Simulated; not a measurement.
Program: an electronic-structure code. Geometries: PBE0-D4/def2-TZVP. ΔE: electronic, gas phase. CCSD(T)/CBS adds triple-zeta CCSD(T) − MP2 to the extrapolated MP2 energy (def2 sets, frozen cores). This one scheme is used for every species. DFT in def2-TZVPP. B3LYP here is the variant with VWN-RPA as its local correlation; programs differ in this. Each species was taken in one conformer, which may not be the lowest. Close contacts that the SMILES don't draw, and that count in the energies: H···Al 2.01 Å in `[AlH2][S][AlH][SiH3]`.

Reaction (cleavage of the Al–B bond): `[BH2][AlH2]` + `[SiH3][AlH][SH]` → `[AlH2][S][AlH][SiH3]` + BH₃

`[BH2][AlH2]`:

Z-matrix (Å, degrees):
```
B
Al 1 2.115
H 1 1.200 2 122.9
H 1 1.200 2 122.9 3 -180.0
H 2 1.594 1 121.0 3 90.1
H 2 1.594 1 121.0 3 -89.9
```

`[SiH3][AlH][SH]`:

Cartesian coordinates in Å:
```
Si -1.243 0.433 0.835
Al 0.483 -0.569 -0.580
S 2.368 0.522 -0.750
H -0.814 1.747 1.389
H -1.572 -0.463 1.980
H -2.503 0.647 0.067
H 0.347 -1.935 -1.374
H 2.934 -0.382 -1.568
```

`[AlH2][S][AlH][SiH3]`:

Z-matrix (Å, degrees):
```
Al
Al 1 3.091
Si 1 2.969 2 47.9
S 1 2.237 2 44.1 3 156.6
H 1 1.589 2 90.5 3 -76.2
H 1 1.581 2 143.4 3 82.3
H 2 1.578 1 165.9 3 139.8
H 3 1.490 1 131.6 2 104.8
H 3 1.485 1 106.9 2 -118.5
H 3 1.536 1 38.4 2 149.3
```

BH₃:

Cartesian coordinates in Å:
```
B 0.000 0.000 0.000
H -0.396 0.614 0.944
H -0.140 -1.184 -0.042
H 0.536 0.570 -0.901
```

```tsv
species	B3LYP-D4 energy (Eh)
`[BH2][AlH2]`	-269.66342
`[SiH3][AlH][SH]`	-933.25592
`[AlH2][S][AlH][SiH3]`	-1176.35053
BH₃	-26.62549
```

(1) Work out ΔE.

(2) What do rigid-rotor, harmonic-oscillator terms from PBE0-D4/def2-TZVP frequencies (298.15 K, 1 bar) make of the CCSD(T)/CBS value? (Estimate.)

Largest T1 diagnostic among the species: 0.013.

Results:

(1) ΔE = (-1176.35053) + (-26.62549) − (-269.66342) − (-933.25592) = -0.05668 Eh = -148.8 kJ/mol. CCSD(T)/CBS gives -158.0 kJ/mol.

(2) The calculation gave: ΔZPE = +5.6 kJ/mol, ΔH = -153.0 kJ/mol, ΔS = -45 J/(mol·K), ΔG = -139.7 kJ/mol. Modes under 50 cm⁻¹ make the entropy rough.

From BLYP to BHLYP (50 % exact exchange), in def2-TZVPP and without D4, ΔE moves by −15.2 kJ/mol. The D4 term adds −13.2 kJ/mol with B3LYP and −6.9 kJ/mol with PBE0; it sums over pairs of atoms, weighted by their polarisabilities, and B3LYP, whose exchange is more repulsive, gets the larger term.

Wall times of runs on species here (4 to 10 atoms): PBE0-D4/def2-TZVPP single point (4 runs), 0.45 to 8.5 s each; B3LYP-D4/def2-TZVPP single point (4 runs), 0.55 to 13 s each; PBE0-D4/def2-TZVP relaxation (4 runs), 2 s to 2.3 min each; CCSD(T)/def2-TZVPP single point (4 runs), 0.85 s to 10 min each; PBE0-D4/def2-TZVP vibrational analysis (4 runs), 3.5 s to 4.4 min each. They ran on 2 threads of various Arm Neoverse and Intel Xeon processors (where recorded). Some hosts were shared with other jobs. The program was a development build.
